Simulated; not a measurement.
Computed with an electronic-structure code on PBE0-D4/def2-TZVP structures; ΔE is electronic, products minus reactants. CBS: MP2 limit from def2 TZ/QZ plus the TZ coupled-cluster correction, frozen cores. Functionals use def2-TZVPP. B3LYP here is the variant with VWN-RPA as its local correlation; programs differ in this. def2 core potentials past Kr. For I outer-core shells are correlated without core-valence functions, which leaves a few kJ/mol of doubt a bond. One conformer a species, not always the lowest.

`C=C[SiH2]O[SiH](F)F` + HI → `C=C[SiH2]I` + `O[SiH](F)F`  (ligand exchange at the Si–O bond)

`C=C[SiH2]O[SiH](F)F`:

Cartesian coordinates in Å:
```
C -1.123 -0.186 -1.718
C -1.748 -0.170 -0.544
Si -0.889 -0.242 1.092
O 0.741 -0.319 0.872
Si 2.171 0.292 0.509
F 2.400 0.216 -1.057
F 2.234 1.824 0.901
H -1.665 -0.138 -2.658
H -0.041 -0.247 -1.795
H -2.837 -0.107 -0.541
H -1.287 -1.454 1.850
H -1.209 0.959 1.907
H 3.252 -0.429 1.184
```

HI:

```xyz
2

I     0.665    0.023    0.453
H    -0.665   -0.023   -0.453
```

`C=C[SiH2]I`:

Cartesian coordinates in Å:
```
C 1.151 -0.893 0.644
C 0.008 -0.217 0.724
Si -0.612 0.822 -0.674
I -2.734 -0.075 -1.508
H 1.521 -1.501 1.465
H 1.768 -0.869 -0.250
H -0.580 -0.280 1.638
H -0.891 2.217 -0.254
H 0.368 0.796 -1.786
```

`O[SiH](F)F`:

Z-matrix (Å, degrees):
```
Si
F 1 1.584
F 1 1.584 2 105.5
O 1 1.614 2 111.2 3 -120.7
H 1 1.463 2 110.2 3 118.9
H 4 0.958 1 120.9 2 58.5
```

(1) Is it downhill or uphill in electronic energy at CCSD(T)/CBS, and by how much? (Best estimate.)

(2) What do these levels give: r2SCAN-D4, PBE0-D4, B3LYP-D4, ωB97M-V, B2PLYP, PBE, PBE0, B3LYP, HF/def2-TZVPP, SCS-MP2/def2-QZVPP, HF/CBS(def2), MP2/CBS(def2)? (Best estimate.)

Largest T1 diagnostic among the species: 0.012.

## Answers

(1) Computed: Uphill: ΔE = +0.21 eV.

(2) The program gave: r2SCAN-D4 0.22, PBE0-D4 0.14, B3LYP-D4 0.30, ωB97M-V 0.24, B2PLYP 0.25, PBE 0.07, PBE0 0.11, B3LYP 0.26, HF/def2-TZVPP 0.37, SCS-MP2/def2-QZVPP 0.22, HF/CBS(def2) 0.39, MP2/CBS(def2) 0.10 eV.

The D4 term adds +0.05 eV with B3LYP and +0.03 eV with PBE0; it sums over pairs of atoms, weighted by their polarisabilities, and B3LYP, whose exchange is more repulsive, gets the larger term. From PBE to PBE0 (25 % exact exchange), in def2-TZVPP and without D4, ΔE moves by +0.03 eV. In def2-TZVPP, CCSD(T) changes the Hartree–Fock value by −0.08 eV (the triples alone add −0.03 eV) and MP2 changes it by −0.19 eV.

Wall times of runs on species here (2 to 13 atoms): PBE0-D4/def2-TZVPP single point (4 runs), 0.35 to 4.1 s each on 2 to 4 threads, plus one NVIDIA H100 GPU for one of the runs; r2SCAN-D4/def2-TZVPP single point (4 runs), 0.8 to 4.7 s each on 2 to 4 threads, plus one NVIDIA H100 GPU for one of the runs; MP2/def2-QZVPP single point (3 runs), 7.5 to 17 s each on 2 to 4 threads, plus one NVIDIA H100 GPU for one of the runs; PBE0-D4/def2-TZVP vibrational analysis (3 runs), 3.6 s to 1.8 min each on 2 to 4 threads. They ran on AMD EPYC 7R13 or Arm Neoverse V1 (where recorded). Some hosts and some GPUs were shared, and the program was a development build.
